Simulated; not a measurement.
All-electron atom: Ba3+ in [Kr] 4d10 5s2 5p5. All-electron calculation, scalar-relativistic Kohn-Sham, BLYP, spin-unpolarised, spherical densities, point nucleus. Program: a radial shooting solver on a logarithmic mesh with Libxc functionals.

Normalised radial functions P(r) = r R(r), r in bohr:

r              3p       4p       5s
0.004152   0.0404   0.0187   0.0952
0.006294   0.0822   0.0381   0.1208
0.009618   0.1657   0.0768   0.1406
0.01458    0.3163   0.1464   0.1383
0.0221     0.5627   0.2598   0.0909
0.03377    0.8978   0.4118  -0.0218
0.05119    1.1583   0.5218  -0.1679
0.0776     0.9878   0.4160  -0.2284
0.1186    -0.0054  -0.0811  -0.0416
0.1798    -1.4370  -0.6908   0.2839
0.2725    -2.0380  -0.5798   0.2365
0.4164    -1.2364   0.5715  -0.3315
0.6312    -0.3106   1.3704  -0.4118
0.9568    -0.0246   0.9094   0.4202
1.462     -0.0004   0.2239   0.9413
2.216     0.0000   0.0180   0.5573
3.36      0.0000   0.0003   0.1184
5.134     0.0000   0.0000   0.0063

3p: eigenvalue -1073.9 eV, 1 radial node at r = 0.118 bohr, <r> = 0.290 bohr, 90 % of the charge inside 0.435 bohr. 4p: eigenvalue -206.33 eV, 2 radial nodes at r = 0.112, 0.346 bohr, <r> = 0.715 bohr, 90 % of the charge inside 1.04 bohr. 5s: eigenvalue -57.643 eV, 4 radial nodes at r = 0.0316, 0.125, 0.331, 0.796 bohr, <r> = 1.60 bohr, 90 % of the charge inside 2.29 bohr.

Timing: the calculation behind this took 0.16 s on one thread (processor not recorded).
